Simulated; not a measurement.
Neutral nickel, 28 electrons, occupied as [Ar] 3d8 4s2. Calculated with a radial shooting solver on a logarithmic mesh with Libxc functionals: scalar-relativistic Kohn-Sham, MS2 meta-GGA, spin-unpolarised, spherical densities, finite nucleus; meta-GGA in the generalised Kohn-Sham scheme; Fermi nuclear charge, rms radius 3.7757 fm.

Normalised radial functions P(r) = r R(r), r in bohr:

r              3s       3p       4s
0.003543   0.1156   0.0033   0.0273
0.00406    0.1301   0.0043   0.0308
0.004651   0.1461   0.0055   0.0345
0.005329   0.1636   0.0071   0.0387
0.006105   0.1826   0.0091   0.0432
0.006994   0.2031   0.0117   0.0480
0.008013   0.2251   0.0150   0.0532
0.00918    0.2482   0.0193   0.0587
0.01052    0.2721   0.0247   0.0644
0.01205    0.2965   0.0315   0.0701
0.01381    0.3204   0.0401   0.0758
0.01582    0.3432   0.0510   0.0811
0.01812    0.3635   0.0645   0.0859
0.02076    0.3799   0.0812   0.0898
0.02379    0.3906   0.1018   0.0923
0.02725    0.3933   0.1268   0.0929
0.03122    0.3859   0.1570   0.0911
0.03577    0.3655   0.1927   0.0862
0.04098    0.3297   0.2344   0.0776
0.04695    0.2760   0.2821   0.0648
0.05379    0.2028   0.3355   0.0474
0.06163    0.1090   0.3936   0.0251
0.0706    -0.0041   0.4543  -0.0018
0.08089   -0.1331   0.5142  -0.0324
0.09267   -0.2718   0.5688  -0.0653
0.1062    -0.4106   0.6119  -0.0979
0.1216    -0.5367   0.6361  -0.1274
0.1405    -0.6388   0.6318  -0.1506
0.1609    -0.6871   0.5907  -0.1607
0.1844    -0.6725   0.5060  -0.1552
0.2113    -0.5827   0.3729  -0.1313
0.242     -0.4128   0.1913  -0.0879
0.2773    -0.1673  -0.0342  -0.0265
0.3177     0.1357  -0.2902   0.0477
0.364      0.4652  -0.5557   0.1256
0.417      0.7833  -0.8061   0.1963
0.4777     1.0497  -1.0151   0.2472
0.5473     1.2302  -1.1595   0.2675
0.6271     1.3027  -1.2232   0.2494
0.7184     1.2647  -1.2023   0.1912
0.8231     1.1330  -1.1059   0.0965
0.943      0.9384  -0.9533  -0.0263
1.08       0.7176  -0.7699  -0.1663
1.238      0.5062  -0.5822  -0.3085
1.418      0.3285  -0.4114  -0.4368
1.625      0.1949  -0.2703  -0.5400
1.861      0.1047  -0.1642  -0.6103
2.133      0.0506  -0.0915  -0.6431
2.443      0.0217  -0.0463  -0.6378
2.799      0.0081  -0.0210  -0.5977
3.207      0.0026  -0.0084  -0.5294
3.674      0.0007  -0.0030  -0.4415
4.209      0.0002  -0.0009  -0.3455
4.823      0.0000  -0.0002  -0.2529
5.525      0.0000  0.0000  -0.1723
6.33       0.0000  0.0000  -0.1084
7.252      0.0000  0.0000  -0.0624
8.309      0.0000  0.0000  -0.0326
9.519      0.0000  0.0000  -0.0152

3s: eigenvalue -114.28 eV, 2 radial nodes at r = 0.0703, 0.300 bohr, <r> = 0.738 bohr, 90 % of the charge inside 1.10 bohr. 3p: eigenvalue -72.920 eV, 1 radial node at r = 0.272 bohr, <r> = 0.777 bohr, 90 % of the charge inside 1.20 bohr. 4s: eigenvalue -5.670 eV, 3 radial nodes at r = 0.0700, 0.292, 0.918 bohr, <r> = 2.81 bohr, 90 % of the charge inside 4.31 bohr.

The calculation behind this took 0.09 s on one thread (processor not recorded).
